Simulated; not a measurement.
Consider the substitution at a C–Ge bond: `C[C](C)(C)[Ge]([Cl])([Cl])[Cl]` + `CCCCO` → `CCCCOC(C)(C)C` + `[Cl][GeH]([Cl])[Cl]`.

Program: an electronic-structure code. Geometries: PBE0-D4/def2-TZVP. ΔE: electronic, gas phase. CCSD(T)/CBS is the MP2 limit (def2-TZVPP, def2-QZVPP) plus CCSD(T) − MP2 in def2-TZVPP, frozen cores. Functionals use def2-TZVPP. HSE06 is defined as in plane-wave codes. For Ge outer-core shells are correlated without core-valence functions, which leaves a few kJ/mol of doubt a bond. Scalar relativity is left out up to krypton. Each species was taken in one conformer, which may not be the lowest.

`C[C](C)(C)[Ge]([Cl])([Cl])[Cl]`:

```xyz
17

C    -1.298   -0.241    0.899
C     0.038   -0.064    0.189
C     0.888    0.996    0.877
C     0.786   -1.387    0.090
Ge   -0.332    0.557   -1.643
Cl   -1.521   -0.853   -2.734
Cl   -1.395    2.418   -1.652
Cl    1.473    0.856   -2.760
H    -1.115   -0.588    1.922
H    -1.927   -0.984    0.404
H    -1.855    0.696    0.959
H     1.842    1.149    0.367
H     1.106    0.671    1.900
H     0.372    1.957    0.937
H     1.003   -1.751    1.100
H     1.738   -1.279   -0.435
H     0.196   -2.152   -0.420
```

`CCCCO`:

Z-matrix (Å, degrees):
```
C
C 1 1.519
H 1 1.093 2 111.1
H 1 1.094 2 111.1 3 -119.6
H 1 1.092 2 111.6 3 120.2
C 2 1.520 1 112.9 3 59.6
H 2 1.096 1 109.6 3 -178.2
H 2 1.096 1 109.6 3 -62.3
C 6 1.515 2 112.9 1 179.5
H 6 1.096 2 110.1 1 -58.8
H 6 1.099 2 109.3 1 57.8
O 9 1.412 6 113.3 2 177.4
H 9 1.094 6 110.0 2 59.5
H 9 1.100 6 109.8 2 -57.9
H 12 0.961 9 108.2 6 58.9
```

`CCCCOC(C)(C)C`:

Z-matrix (Å, degrees):
```
C
C 1 1.519
H 1 1.094 2 111.0
H 1 1.092 2 111.6 3 -120.1
H 1 1.094 2 111.3 3 119.6
C 2 1.520 1 112.8 3 -60.1
H 2 1.097 1 109.7 3 178.2
H 2 1.093 1 110.0 3 61.6
C 6 1.512 2 113.5 1 179.5
H 6 1.096 2 109.8 1 57.7
H 6 1.096 2 109.9 1 -59.2
O 9 1.406 6 108.2 2 -64.9
H 9 1.099 6 109.8 2 174.1
H 9 1.100 6 109.5 2 56.4
C 12 1.427 9 117.9 6 169.2
C 15 1.524 12 111.3 9 54.8
C 15 1.525 12 110.6 9 -68.8
C 15 1.519 12 103.9 9 173.3
H 16 1.092 15 110.1 12 172.4
H 16 1.093 15 110.4 12 52.9
H 16 1.092 15 111.9 12 -68.1
H 17 1.092 15 110.1 12 -53.7
H 17 1.092 15 110.3 12 -173.3
H 17 1.092 15 112.0 12 67.2
H 18 1.092 15 110.2 12 -60.8
H 18 1.092 15 110.8 12 178.7
H 18 1.092 15 110.1 12 58.5
```

`[Cl][GeH]([Cl])[Cl]`:

Cartesian coordinates in Å:
```
Cl 0.634 -1.944 -0.389
Ge -0.119 0.019 -0.072
Cl -0.462 0.282 2.010
Cl 1.359 1.416 -0.693
H -1.411 0.227 -0.856
```

| level | ΔE (kJ/mol) |
| --- | --- |
| PBE-D4 | 68.9 |
| r2SCAN-D4 | 62.2 |
| r2SCAN0-D4 | 62.7 |
| PBE0 | 61.7 |
| HSE06 | 62.0 |
| MP2/def2-SVP | 62.5 |
| HF/CBS(def2) | 39.7 |
| CCSD/CBS(def2) | 67.9 |

**Question.** What does CCSD(T)/CBS give? (Estimate.)

**Answer.** The calculation gave: +71.1 kJ/mol. The listed levels differ from it by -2.2, -8.9, -8.4, -9.4, -9.1, -8.6, -31.4, -3.2 kJ/mol.

Largest T1 diagnostic among the species: 0.010.

Leaving LDA and LC-ωPBE aside and taking each functional with its dispersion term where it has one, the values, not all of them listed here, spread over 15.9 kJ/mol, from B97M-V to PBE-D4. LDA lies −6.1 kJ/mol from PBE without D4. At CCSD(T), def2-SVP lies −20.0 kJ/mol from the extrapolated value and def2-TZVPP −3.0 kJ/mol.

CCSD(T)/CBS has its own doubt, a few kJ/mol and more with outer-core shells, so smaller differences from it don't rank the levels.

Wall times of runs on species here (5 to 27 atoms): LC-wPBE/def2-TZVPP single point (3 runs), 3 to 8.6 s each on 4 threads, plus one NVIDIA H100 GPU for 2 of the runs; PBE0-D4/def2-TZVPP single point (4 runs), 3.4 to 7 s each on 2 to 4 threads, plus one NVIDIA H100 GPU for 2 of the runs; r2SCAN0-D4/def2-TZVPP single point (4 runs), 3.7 to 10 s each on 2 to 4 threads, plus one NVIDIA H100 GPU for 2 of the runs; B97M-V/def2-TZVPP single point (4 runs), 6.5 to 11 s each on 2 to 4 threads, plus one NVIDIA H100 GPU for 2 of the runs; PBE0-D4/def2-TZVP relaxation (4 runs), 12 to 28 s each on 2 to 4 threads, plus one NVIDIA H100 GPU for 2 of the runs; PBE0-D4/def2-TZVP vibrational analysis (2 runs), 2.7 to 3.7 min each on 2 to 4 threads. They ran on AMD EPYC 7R13 or Arm Neoverse V1 (where recorded). Some hosts and some GPUs were shared, so the times are rough. The program was a development build.
